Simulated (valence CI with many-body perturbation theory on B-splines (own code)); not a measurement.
Results of a calculation; reference values are marked as such.
**Ladder of approximations for Cn X**

Method: configuration interaction combined with many-body perturbation theory (CI+MBPT): three valence electrons over a frozen Dirac-Fock core [Rn] 5f14, radial functions for each j: 9 s, 9 p, 10 d, 8 f, 5 g, 3 h, 1 i, with the one-electron correlation potential Σ1 (screened to all orders), the two-electron term Σ2, the three-electron term Σ3, Breit, model QED; selected single and double excitations, second order for the rest, scaled by the run's own slope (own B-spline code, finite nucleus).

No measured spectrum was set against this ion. As an estimate, terms of the open shell hold to 2 to 4 % of their energy, and close levels can change places. Core correlation moves these levels by up to 14000 cm⁻¹, and in measured spectra 5 to 20 % of such shifts remained as error; rates that hang on mixing are uncertain with them. The list stops below the first excitations out of the core. The start configuration was taken from a lighter ion of the sequence.

Each rung adds one term. CI alone is the Dirac-Coulomb CI over the frozen core; QED comes last and gives the full result, which names the levels. Energies are above (6d3/2^3) J=3/2 on the same rung, in cm⁻¹. A blank means that the level has no clear partner on that rung.

Levels are named by their leading jj configuration (3d3/2^4 stands for four electrons in 3d with j = 3/2), which in mixed levels can hold well under half, so a name can repeat and another be missing. Letters in brackets count levels of one name in rising energy.

```tsv
Level	CI alone	+ Σ1	+ Σ2	+ Σ3	+ Breit	Full
(6d3/2^2 6d5/2) J=5/2 [a]	29047	31569	31885	31899	31438	31532
(6d3/2^2 6d5/2) J=3/2	34922	37368	37590	37660	37226	37321
(6d3/2^2 6d5/2) J=7/2	38336	41056	41382	41364	40869	40970
(6d3/2^2 6d5/2) J=1/2	39400	41918	42080	42148	41704	41806
(6d3/2^2 6d5/2) J=9/2	39837	42445	42664	42660	42181	42277
(6d3/2^2 6d5/2) J=5/2 [b]	59030	62091	62314	62263	61739	61855
(6d3/2 6d5/2^2) J=7/2 [a]	67123	72133	73092	73084	72175	72367
(6d3/2 6d5/2^2) J=9/2	71292	76465	77198	77220	76274	76469
(6d3/2 6d5/2^2) J=3/2 [a]	74706	79788	81091	81060	80158	80361
(6d3/2 6d5/2^2) J=1/2	75683	80800	82010	82081	81179	81398
(6d3/2 6d5/2^2) J=11/2	81103	86328	86812	86786	85835	86030
(6d3/2 6d5/2^2) J=5/2 [a]	81832	86695	86992	86885	86022	86211
(6d3/2 6d5/2^2) J=5/2 [b]	85760	90997	92110	92052	91136	91362
(6d3/2 6d5/2^2) J=7/2 [b]	88703	93853	94378	94314	93400	93606
(6d3/2 6d5/2^2) J=3/2 [b]	101414	107292	109592	109556	108558	108800
(6d5/2^3) J=9/2	108230	115920	117573	117557	116164	116465
(6d5/2^3) J=3/2	121830	128776	130435	130318	129073	129381
(6d3/2^2 7s) J=3/2	129234	131348	135193	135389	135697	136884
(6d5/2^3) J=5/2	130130		140177	140041	138750	139072
(6d3/2^2 7s) J=5/2	135199		141577	141709	141976	143143
(6d3/2^2 7s) J=1/2	152632	154836	158813	158961	159267	160470
(6d3/2 6d5/2 7s) J=7/2 [a]	164225	168693	173516	173703	173567	174876
(6d3/2 6d5/2 7s) J=5/2 [a]	169720	174052	178751	178897	178792	180079
(6d3/2 6d5/2 7s) J=3/2 [a]	175029	179462	183726	183924	183816	185126
(6d3/2 6d5/2 7s) J=9/2	177492	182272	187101	187200	187013	188323
(6d3/2 6d5/2 7s) J=5/2 [b]	178863	183412	188122	188185	188038	189306
(6d3/2 6d5/2 7s) J=3/2 [b]	185047	189690	194389	194415	194269	195545
(6d3/2 6d5/2 7s) J=7/2 [b]	185804	190388	194688	194753	194604	195883
(6d3/2 6d5/2 7s) J=1/2	191563	196009	200397	200337	200230	201468
(6d5/2^2 7s) J=9/2	207842	214640	219805	219866	219302	220702
(6d5/2^2 7s) J=5/2	214832	221913	227600	227688	227088	228496
```

**Question.** How does the ionisation energy move along the ladder, and which term matters most?

**Answer.** CI alone 133.67, + Σ1 135.63, + Σ2 136.42, + Σ3 136.42, + Breit 136.35, + QED 136.38 eV. The largest step is Σ1, 1.96 eV.

Time and hardware: the calculation behind this took 2.6 min on one thread of Intel Xeon at 2.3 GHz. The host was shared with other jobs, which can slow a run.
